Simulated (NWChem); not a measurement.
```
          SMILES  formula       geometry optimised at
-  -------------  -------  --------------------------
A      O=CCC(F)F  C3H4F2O  B3LYP/6-31G* (spherical d)
B       Oc1ccco1   C4H4O2               PBE0/def2-SVP
C     FC1(F)COC1  C3H4F2O  B3LYP/6-31G* (spherical d)
D  C(F)(C(C)=O)F  C3H4F2O  B3LYP/6-31G* (spherical d)
```

**Question.** Rank by dipole moment, lowest first, as NWChem gives it at M06-2X/def2-SVP. Flexible species stand in one conformer each, which need not be the lowest.

**Answer.** C (0.22 D), D (1.02 D), B (1.93 D), A (2.90 D)
